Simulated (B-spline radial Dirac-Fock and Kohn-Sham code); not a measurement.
# Diagram lines of Sg¹⁵⁺

System: Sg¹⁵⁺, [Rn] 5f5 (tabulated as the ground configuration, which this calculation does not bear out).

Model: multi-electron Dirac-Fock with separately optimised hole states, Breit and Lamb-shift corrections added in first order. Program: a radial atomic solver. A line energy is the difference of two single-hole energies; the list is a selection of electric-dipole transitions between resolved j subshells. No correlation.

```
 line  energy (eV)  wavelength (Å)
 Kβ2'     163043.4        0.076044
Kβ2''     162510.8        0.076293
  Kβ1     158365.8        0.078290
  Kβ3     156473.7        0.079236
  Kα1     140812.1        0.088049
  Kα2     132944.9        0.093260
  Lγ4      32480.5         0.38172
  Lγ6      31598.3         0.39238
  Lγ3      31132.2         0.39825
  Lγ2      30599.6         0.40518
  Lγ1      30448.1         0.40720
  Lγ5      29340.2         0.42257
  Lβ3      26454.6         0.46867
  Lβ1      26145.5         0.47421
  Lβ4      24562.5         0.50477
  Lβ5      23754.2         0.52195
  Lβ7      23330.3         0.53143
   Lη      23052.1         0.53784
  Lβ2      22671.9         0.54686
 Lβ15      22580.9         0.54907
```
